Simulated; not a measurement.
The numbers below are computed, except where a source is named.
All-electron atom: Lr+ in [Rn] 5f14 7p2 (not the ground configuration). Level of theory: Dirac Kohn-Sham, PBE, spin-unpolarised, spherical densities, point nucleus; open shells fill j = l - 1/2 first (a radial shooting solver on a logarithmic mesh with Libxc functionals).

Normalised radial functions P(r) = r R(r) (large component), r in bohr:

| r | 5d5/2 | 6p3/2 | 7p1/2 |
|---|---|---|---|
| 0.001296 | 0.0001 | 0.0030 | 0.0083 |
| 0.001799 | 0.0001 | 0.0053 | 0.0109 |
| 0.002498 | 0.0004 | 0.0094 | 0.0144 |
| 0.003468 | 0.0009 | 0.0163 | 0.0192 |
| 0.004814 | 0.0023 | 0.0279 | 0.0257 |
| 0.006682 | 0.0055 | 0.0462 | 0.0342 |
| 0.009203 | 0.0129 | 0.0727 | 0.0440 |
| 0.01277 | 0.0296 | 0.1089 | 0.0542 |
| 0.01773 | 0.0651 | 0.1490 | 0.0605 |
| 0.02462 | 0.1340 | 0.1759 | 0.0555 |
| 0.03417 | 0.2517 | 0.1582 | 0.0302 |
| 0.04744 | 0.4141 | 0.0617 | -0.0180 |
| 0.06533 | 0.5541 | -0.1014 | -0.0686 |
| 0.09069 | 0.5240 | -0.2342 | -0.0776 |
| 0.1259 | 0.1481 | -0.1554 | -0.0045 |
| 0.1748 | -0.4812 | 0.1528 | 0.0981 |
| 0.2426 | -0.7977 | 0.3310 | 0.0847 |
| 0.3368 | -0.2349 | 0.0132 | -0.0772 |
| 0.4638 | 0.8314 | -0.4409 | -0.1605 |
| 0.6439 | 1.3917 | -0.3033 | 0.0121 |
| 0.8938 | 1.0360 | 0.4094 | 0.2401 |
| 1.241 | 0.4296 | 0.9098 | 0.2055 |
| 1.722 | 0.0989 | 0.8220 | -0.1031 |
| 2.372 | 0.0120 | 0.4440 | -0.4376 |
| 3.293 | 0.0006 | 0.1419 | -0.5875 |
| 4.571 | 0.0000 | 0.0244 | -0.4669 |
| 6.345 | 0.0000 | 0.0018 | -0.2169 |
| 8.809 | 0.0000 | 0.0000 | -0.0538 |
| 12.23 | 0.0000 | 0.0000 | -0.0058 |

5d5/2: eigenvalue -160.52 eV, 2 radial nodes at r = 0.137, 0.363 bohr, <r> = 0.715 bohr, 90 % of the charge inside 1.04 bohr. 6p3/2: eigenvalue -36.011 eV, 4 radial nodes at r = 0.0541, 0.151, 0.340, 0.750 bohr, <r> = 1.57 bohr, 90 % of the charge inside 2.28 bohr. 7p1/2: eigenvalue -8.310 eV, 5 radial nodes at r = 0.0425, 0.128, 0.293, 0.634, 1.57 bohr, <r> = 3.82 bohr, 90 % of the charge inside 5.54 bohr.

Run time: the calculation behind this took 0.31 s on one thread of Arm Neoverse N1. The host was shared with other jobs.
